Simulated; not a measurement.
Consider the redistribution: `B[SiH](S)[SiH2]C` + `CS[SiH](Cl)Cl` → `C[SiH2]S[SiH](Cl)Cl` + `B[SiH](C)S`.

Program: an electronic-structure code. Geometries: PBE0-D4/def2-TZVP. ΔE: electronic, gas phase. CCSD(T)/CBS adds triple-zeta CCSD(T) − MP2 to the extrapolated MP2 energy (def2 sets, frozen cores). DFT in def2-TZVPP. One conformer a species, not always the lowest.

`B[SiH](S)[SiH2]C`:

Z-matrix (Å, degrees):
```
Si
S 1 2.161
Si 1 2.361 2 108.6
B 1 1.987 2 114.9 3 117.3
H 1 1.488 2 104.4 3 -116.3
H 2 1.344 1 94.3 3 -75.8
C 3 1.876 1 109.7 2 49.0
H 3 1.490 1 107.7 2 -71.3
H 3 1.492 1 110.6 2 171.1
H 4 1.197 1 121.2 2 -31.1
H 4 1.196 1 120.5 2 155.6
H 7 1.092 3 111.1 1 63.0
H 7 1.092 3 110.2 1 -57.0
H 7 1.092 3 110.8 1 -176.7
```

`CS[SiH](Cl)Cl`:

Cartesian coordinates in Å:
```
C 0.444 0.931 -1.141
S -0.592 1.202 0.327
Si -0.536 -0.715 1.178
Cl -1.287 -2.134 -0.094
Cl 1.377 -1.292 1.628
H 1.453 0.640 -0.852
H 0.003 0.176 -1.791
H 0.480 1.883 -1.668
H -1.342 -0.692 2.412
```

`C[SiH2]S[SiH](Cl)Cl`:

Cartesian coordinates in Å:
```
C 0.262 1.215 -1.176
Si -0.775 1.148 0.366
S 0.082 -0.091 1.918
Si 0.423 -1.904 0.913
Cl -1.109 -2.386 -0.356
Cl 2.139 -1.866 -0.203
H 1.286 1.511 -0.944
H 0.287 0.249 -1.683
H -0.166 1.950 -1.864
H -0.842 2.471 1.037
H -2.151 0.677 0.077
H 0.564 -2.974 1.916
```

`B[SiH](C)S`:

Cartesian coordinates in Å:
```
B 1.903 -0.616 0.121
Si 0.209 0.444 -0.074
C -1.293 -0.589 -0.508
S -0.092 1.524 1.759
H 2.709 -0.395 0.975
H 2.154 -1.486 -0.663
H 0.456 1.408 -1.193
H -1.504 -1.319 0.276
H -2.176 0.043 -0.631
H -1.123 -1.124 -1.446
H -1.242 2.110 1.383
```

```json
{"species": "`B[SiH](S)[SiH2]C`", "PBE energy (Eh)": "-1045.01458"}
{"species": "`CS[SiH](Cl)Cl`", "PBE energy (Eh)": "-1648.04455"}
{"species": "`C[SiH2]S[SiH](Cl)Cl`", "PBE energy (Eh)": "-1938.63430"}
{"species": "`B[SiH](C)S`", "PBE energy (Eh)": "-754.46075"}
```

Problem. Work out ΔE.

Solution. ΔE = (-1938.63430) + (-754.46075) − (-1045.01458) − (-1648.04455) = -0.03592 Eh = -94.3 kJ/mol. CCSD(T)/CBS gives -116.2 kJ/mol.

Largest T1 diagnostic among the species: 0.013.

From PBE to PBE0 (25 % exact exchange), in def2-TZVPP and without D4, ΔE moves by −9.1 kJ/mol. The D4 term adds −4.4 kJ/mol with B3LYP and −2.4 kJ/mol with PBE0; it sums over pairs of atoms, weighted by their polarisabilities, and B3LYP, whose exchange is more repulsive, gets the larger term.

B3LYP here is the variant with VWN-RPA as its local correlation; programs differ in this.

Wall-clock times of runs on species here (9 to 14 atoms): PBE0-D4/def2-TZVPP single point (4 runs), 2.5 to 9.5 s each on 2 to 4 threads, plus one NVIDIA H100 GPU for one of the runs; PBE0-D4/def2-TZVP relaxation (4 runs), 27 s to 1.8 min each on 2 to 4 threads, plus one NVIDIA H100 GPU for one of the runs; CCSD(T)/def2-TZVPP single point (4 runs), 4.2 s to 19 min each on 2 to 4 threads, plus one NVIDIA H100 GPU for 2 of the runs; PBE0-D4/def2-TZVP vibrational analysis (2 runs), 5.8 to 8.4 min each on 2 threads. They ran on various AMD EPYC and Arm Neoverse processors (where recorded). Some hosts and some GPUs were shared with other jobs. The program was a development build.
